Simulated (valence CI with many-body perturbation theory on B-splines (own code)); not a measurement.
# Missing levels of Rn⁸¹⁺

Level of theory: relativistic CI+MBPT: three valence electrons over a frozen Dirac-Fock core [He], a basis of 11 s, 11 p, 9 d, 7 f, 5 g, 2 h, 1 i functions for each j, with the one-electron correlation potential Σ1 (screened to all orders), the two-electron term Σ2, the three-electron term Σ3, Breit, model QED; selected single and double excitations, second order for the rest (own B-spline code, finite nucleus).

The last digits are not significant, and no measured levels were compared; by estimate large intervals hold to a few tenths of a per cent, small ones and those within an open d or f shell to about a per cent.

| Level | E (× 10³ cm⁻¹) |
| --- | --- |
| (2s^2 2p1/2) J=1/2 | 0.00 |
| (2s 2p1/2^2) J=1/2 | 2874.0 |
| (2s^2 2p3/2) J=3/2 | ? |
| (2s 2p1/2 2p3/2) J=3/2 [a] | ? |
| (2s 2p1/2 2p3/2) J=5/2 | ? |
| (2s 2p1/2 2p3/2) J=1/2 | 26921 |
| (2s 2p1/2 2p3/2) J=3/2 [b] | 26928 |
| (2p1/2^2 2p3/2) J=3/2 | 29877 |
| (2s 2p3/2^2) J=5/2 | 49750 |
| (2s 2p3/2^2) J=1/2 | 50841 |
| (2s 2p3/2^2) J=3/2 | 50845 |
| (2p1/2 2p3/2^2) J=3/2 | 53154 |
| (2p1/2 2p3/2^2) J=5/2 | 53329 |
| (2p1/2 2p3/2^2) J=1/2 | 53921 |
| (2p3/2^3) J=3/2 | ? |
| (2s^2 3s) J=1/2 | 122930 |
| (2s^2 3p1/2) J=1/2 | ? |
| (2s 2p1/2 3s) J=1/2 [a] | 124860 |
| (2s 2p1/2 3s) J=3/2 | 125120 |
| (2s 2p1/2 3s) J=1/2 [b] | ? |

Levels are named by their leading jj configuration (3d3/2^4 stands for four electrons in 3d with j = 3/2), which in mixed levels can hold well under half, so a name can repeat and another be missing. Letters in brackets count levels of one name in rising energy.

Problem. The levels stand in rising order. What does the calculation give for the missing energies?

Solution. (2s^2 2p3/2) J=3/2 23782; (2s 2p1/2 2p3/2) J=3/2 [a] 25824; (2s 2p1/2 2p3/2) J=5/2 26171; (2p3/2^3) J=3/2 77363; (2s^2 3p1/2) J=1/2 123860; (2s 2p1/2 3s) J=1/2 [b] 125450.

Timing: the run behind this took 1.9 min on one thread of Arm Neoverse V1. The host was shared with other jobs.
